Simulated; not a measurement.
An input meant for fac-Cr(maa)3 (C15H21CrO9) (charge 0, quartet).

```yaml
crystal:
  periodic: [false, false, false]
  atoms:
    - {symbol: C, position_ang: [0.749894, -0.136227, 2.950482]}
    - {symbol: C, position_ang: [0.364204, -0.129670, 4.411010]}
    - {symbol: C, position_ang: [2.101760, -0.150118, 2.583108]}
    - {symbol: C, position_ang: [2.527198, -0.157980, 1.228378]}
    - {symbol: C, position_ang: [4.326610, -0.183668, -0.301466]}
    - {symbol: C, position_ang: [-2.944054, 0.748203, 0.127899]}
    - {symbol: C, position_ang: [-4.404988, 0.364040, 0.118043]}
    - {symbol: C, position_ang: [-2.575389, 2.099780, 0.140277]}
    - {symbol: C, position_ang: [-1.220300, 2.523970, 0.154174]}
    - {symbol: C, position_ang: [0.311337, 4.321702, 0.183216]}
    - {symbol: C, position_ang: [-0.137755, -2.946838, -0.751237]}
    - {symbol: C, position_ang: [-0.132001, -4.408370, -0.369313]}
    - {symbol: C, position_ang: [-0.158051, -2.576088, -2.102133]}
    - {symbol: C, position_ang: [-0.161937, -1.220319, -2.524304]}
    - {symbol: C, position_ang: [-0.188442, 0.314247, -4.319575]}
    - {symbol: Cr, position_ang: [-0.193423, -0.197564, 0.198838]}
    - {symbol: O, position_ang: [-0.248831, -0.130627, 2.134150]}
    - {symbol: O, position_ang: [3.865978, -0.166774, 1.051270]}
    - {symbol: O, position_ang: [1.793762, -0.155533, 0.195050]}
    - {symbol: O, position_ang: [-2.128773, -0.251389, 0.127384]}
    - {symbol: O, position_ang: [-1.041859, 3.862572, 0.160963]}
    - {symbol: O, position_ang: [-0.187689, 1.789556, 0.158817]}
    - {symbol: O, position_ang: [-0.124597, -2.133037, 0.249495]}
    - {symbol: O, position_ang: [-0.175542, -1.039788, -3.862575]}
    - {symbol: O, position_ang: [-0.151275, -0.188823, -1.788348]}
    - {symbol: H, position_ang: [-0.274779, 0.753099, 4.618701]}
    - {symbol: H, position_ang: [-0.252647, -1.025778, 4.629057]}
    - {symbol: H, position_ang: [1.241126, -0.116050, 5.083920]}
    - {symbol: H, position_ang: [2.881030, -0.155955, 3.354566]}
    - {symbol: H, position_ang: [5.430026, -0.209811, -0.244807]}
    - {symbol: H, position_ang: [3.992628, 0.720796, -0.850522]}
    - {symbol: H, position_ang: [3.947967, -1.074366, -0.843605]}
    - {symbol: H, position_ang: [-4.609200, -0.283535, -0.759194]}
    - {symbol: H, position_ang: [-4.627959, -0.243552, 1.019310]}
    - {symbol: H, position_ang: [-5.076807, 1.241544, 0.092929]}
    - {symbol: H, position_ang: [-3.346135, 2.879780, 0.141138]}
    - {symbol: H, position_ang: [0.255999, 5.425467, 0.190914]}
    - {symbol: H, position_ang: [0.868838, 3.971786, -0.709864]}
    - {symbol: H, position_ang: [0.844081, 3.957350, 1.085593]}
    - {symbol: H, position_ang: [0.758305, -4.621185, 0.257497]}
    - {symbol: H, position_ang: [-1.020745, -4.624486, 0.258686]}
    - {symbol: H, position_ang: [-0.132040, -5.079049, -1.248048]}
    - {symbol: H, position_ang: [-0.170505, -3.345628, -2.883222]}
    - {symbol: H, position_ang: [-0.214734, 0.260630, -5.423137]}
    - {symbol: H, position_ang: [0.717462, 0.859829, -3.983930]}
    - {symbol: H, position_ang: [-1.077725, 0.857849, -3.939583]}
basis:
  gaussian: {orbitals: cc-pVDZ, fitting: {mean_field: def2-universal-jkfit}}
total_charge: -2
magnetization: {spin_polarized: true, initial_magnetization: 1}
hamiltonian: {xc: {name: CAM-B3LYP}, dispersion: d3bj}
accuracy: high
scf: {omitted_lower_state_checks: [starts]}
output: {forces: true}
```

```sh
$ dft run in.yaml --threads 2 --pin off --events-out ev --progress --plain --max-ram 22528MiB --backend cuda --devices 0, --max-vram 18GiB
```

It prints (some lines left out):

```
Functional definition: CAM-B3LYP
  name "CAM-B3LYP"
  cite "Yanai, Tew & Handy, Chem. Phys. Lett. 393, 51 (2004) doi:10.1016/j.cplett.2004.06.011"
  cite "Iikura, Tsuneda, Yanai & Hirao, J. Chem. Phys. 115, 3540 (2001) doi:10.1063/1.1383587"
  cite "Becke, Phys. Rev. A 38, 3098 (1988) doi:10.1103/PhysRevA.38.3098"
  cite "Lee, Yang & Parr, Phys. Rev. B 37, 785 (1988) doi:10.1103/PhysRevB.37.785"
  cite "Vosko, Wilk & Nusair, Can. J. Phys. 58, 1200 (1980) doi:10.1139/p80-159"
  parameter alpha = 0.19
  parameter beta = 0.46
  parameter omega = 0.33/bohr
  parameter ac = 0.81
  # Exact exchange under (alpha + beta erf(omega r))/r, Becke's under what is left of 1/r.
  exchange = (1 - alpha - beta)*b88_x + beta*b88_x_sr(omega) + alpha*exact_x + beta*exact_x_lr(omega)
  correlation = (1 - ac)*vwn5_c + ac*lyp_c
these checks for a lower state are left out or cut short: starts
2460 factors; integrals over basis functions are off by at most 2.5e-1 eV
2460 factors; integrals over basis functions are off by at most 8.8e-8 eV
mean field evaluation 1: about -62709.6869 eV, gradient 7.5e1 eV
mean field evaluation 2: about -62509.2935 eV, gradient 1.8e2 eV
mean field evaluation 4: about -62716.1522 eV, gradient 6.1e1 eV
mean field evaluation 8: about -62732.0305 eV, gradient 6.4e0 eV
mean field evaluation 16: about -62732.2679 eV, gradient 2.6e0 eV
mean field evaluation 32: about -62733.3158 eV, gradient 7.1e-8 eV
mean field -62733.31584650 eV, -2305.4068351902 hartree, gradient 2.2e-8 eV, S^2 2.410312; 0 other end points of the search recorded, 0 dependent functions left out
the calculation of the forces begins
reference -62733.31589388 eV, -2305.4068369315 hartree; 105, 104 occupied and 379, 380 virtual orbitals, 2460 factors
Total energy: -62734.60060952 eV, -2305.4540493605 hartree
Atom 0 force     0.654249    -0.001426     1.273597 eV/Å
Atom 1 force     0.004273    -0.023692    -0.337680 eV/Å
Atom 2 force     0.587782     0.012704    -1.041055 eV/Å
Atom 3 force    -1.285347    -0.022380     2.142735 eV/Å
Atom 4 force    -0.544221    -0.041240     0.618655 eV/Å
Atom 5 force     0.578032    -0.571431     0.138679 eV/Å
Atom 6 force    -0.114575    -0.088777    -0.005986 eV/Å
Atom 7 force     0.167154     0.258204    -0.003752 eV/Å
Atom 8 force     0.213573    -1.350388    -0.196758 eV/Å
Atom 9 force    -0.225841    -0.383463     0.037367 eV/Å
Atom 10 force     0.047688    -1.173128    -0.997783 eV/Å
Atom 11 force    -0.010742     0.322256    -0.006004 eV/Å
Atom 12 force     0.018774     0.917438    -0.366206 eV/Å
Atom 13 force     0.042972    -2.407378     1.107293 eV/Å
Atom 14 force    -0.000962    -0.790554     0.569667 eV/Å
Atom 15 force     0.922047    -0.997582    -0.014192 eV/Å
Atom 16 force    -0.785475     0.163396    -0.405088 eV/Å
Atom 17 force     2.202205    -0.004614    -0.944991 eV/Å
Atom 18 force     0.102980     0.235589    -0.958885 eV/Å
Atom 19 force    -1.700022     0.797422    -0.091002 eV/Å
Atom 20 force     0.436803     1.182871     0.019970 eV/Å
Atom 21 force    -0.823632     1.501573     0.130174 eV/Å
Atom 22 force    -0.228637     0.318858     1.002010 eV/Å
Atom 23 force    -0.034388     1.106633    -2.535680 eV/Å
Atom 24 force    -0.065775     1.231869     0.481130 eV/Å
Atom 25 force    -0.014835    -0.030468     0.160630 eV/Å
Atom 26 force    -0.007708     0.051231     0.162110 eV/Å
Atom 27 force    -0.101813     0.000036    -0.045284 eV/Å
Atom 28 force    -0.105957    -0.002151    -0.115031 eV/Å
Atom 29 force    -0.110782     0.009250     0.005944 eV/Å
Atom 30 force     0.073085    -0.212795     0.035324 eV/Å
Atom 31 force     0.074970     0.239702     0.054798 eV/Å
Atom 32 force     0.033400     0.133077     0.163054 eV/Å
Atom 33 force     0.022872     0.132387    -0.181414 eV/Å
Atom 34 force     0.076506    -0.125342     0.003825 eV/Å
Atom 35 force     0.159578    -0.157623     0.005515 eV/Å
Atom 36 force    -0.034583    -0.170309    -0.002996 eV/Å
Atom 37 force    -0.120883     0.055881     0.246041 eV/Å
Atom 38 force    -0.118889     0.063824    -0.269704 eV/Å
Atom 39 force    -0.044875    -0.135603     0.008331 eV/Å
Atom 40 force     0.049199    -0.156039     0.021579 eV/Å
Atom 41 force     0.000035     0.041380     0.091846 eV/Å
Atom 42 force     0.005683     0.106031     0.096460 eV/Å
Atom 43 force     0.002949     0.008075     0.104954 eV/Å
Atom 44 force    -0.201374    -0.018203    -0.074010 eV/Å
Atom 45 force     0.204511    -0.025104    -0.088186 eV/Å
Dipole moment:    -0.029536     1.279240    -0.569868 e Å
Checks for a lower state left out: starts
```

Q: What is wrong with this run?

A: The charge is far from what the species holds (-2 typed, 0 meant). The run converged. The result belongs to that input, not to the species as meant. The highest occupied level of an anion often lies above zero with these methods, and sets without diffuse functions describe the outer electron poorly. The charge -2 doublet is spin-contaminated (final ⟨S²⟩ up to 2.41, 0.75 for a pure state).

Time and hardware: the run behind this (46 atoms in its input) took 40 s (wall time) on one NVIDIA H100 GPU, with 2 threads of AMD EPYC 7R13. The host and GPU were shared, so the time is rough. The program was a development build.
